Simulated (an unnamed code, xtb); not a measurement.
**Relative energy of two structures of CH4Na2Si**

We compare I, a triplet given by its coordinates, with II, a singlet given by its coordinates. Both are isolated molecules in the gas phase, relaxed with PBE0-D3(BJ)/def2-SVP.

I (Å):

```xyz
8

C     0.4695   -2.1827   -0.2749
Na   -2.3475    1.1675   -0.2854
Na   -3.7058   -1.5027    0.8476
Si   -1.2518   -1.5397   -0.8251
H     0.5097   -3.2841   -0.3156
H     0.7095   -1.8705    0.7531
H     1.2625   -1.8033   -0.9409
H    -1.3621   -2.0843   -2.2429
```

Close contacts (Å): C1–Si4 1.92, Na2–Na3 3.20, Na2–Si4 2.97, Na3–Si4 2.97, C1–H5 1.10, C1–H6 1.10, C1–H7 1.10, Si4–H8 1.52.

II (Å):

```xyz
8

C    -1.5182   -1.3359    0.9106
Na   -1.5036   -3.3216   -0.7661
Na    0.1122   -1.2068   -2.5417
Si   -1.6520   -0.2132   -0.4517
H    -2.2222   -1.3978    1.7521
H    -0.5673   -1.8590    1.1152
H    -3.0072    0.4504   -0.2360
H    -0.1570   -3.2487   -2.3347
```

Close contacts (Å): C1–Na2 2.60, C1–Si4 1.77, Na2–Na3 3.20, Na2–Si4 3.13, Na3–Si4 2.91, C1–H5 1.10, C1–H6 1.10, Na2–H8 2.07, Na3–H8 2.07, Si4–H7 1.52.

Which of the two would you expect CCSD(T)/def2-TZVP electronic energies to favour?

Structure II; the calculation gives E(II) − E(I) = −3.4 kcal/mol.

Level by level:

| level | geometry | E(II) − E(I) (kcal/mol) | departure from the last row (kcal/mol) | job, with rough time for the two |
| --- | --- | --- | --- | --- |
| PBE0-D3(BJ)/def2-SVP | PBE0-D3(BJ)/def2-SVP | +3.6 | +7.0 | optimisation, 8.4 min |
| HF/def2-TZVP | PBE0-D3(BJ)/def2-SVP | +15.0 | +18.5 | part of the CCSD(T) run |
| MP2/def2-TZVP | PBE0-D3(BJ)/def2-SVP | −3.2 | +0.2 | part of the CCSD(T) run |
| CCSD(T)/def2-TZVP | PBE0-D3(BJ)/def2-SVP | −3.4 |  | single point, 6.2 min |

PBE0-D3(BJ)/def2-SVP, HF/def2-TZVP put the two in the other order. The largest departure from CCSD(T)/def2-TZVP is that of HF/def2-TZVP, 18.5 kcal/mol. Levels run at GFN2-xTB geometries aren't shown. The triplet state of I needn't be its ground state.

With harmonic frequencies from PBE0-D3(BJ)/def2-SVP (ideal gas, rigid rotor, one conformer each, 298.15 K, 1 atm): on the last row, ΔE + ΔZPE = −7.3, ΔH = −7.6, ΔG = −5.5 kcal/mol.

Open shells are spin-unrestricted. The correlated steps freeze 8 core orbitals; the last core shell of Na is correlated, in a basis made for valence electrons. ΔG holds the spin degeneracy. Mirror images aren't counted in ΔG. Run with the unnamed code; the last row on 2 threads of Intel(R) Xeon(R) Processor @ 2.50GHz (Skylake/Cascade Lake) on a shared host.

Time and hardware: 10 timed runs behind this (inputs of 8 atoms), on 2 threads of Intel Xeon at 2.5 GHz (Skylake/Cascade Lake). The machines were shared, so the times are rough. The unnamed code was a development build.
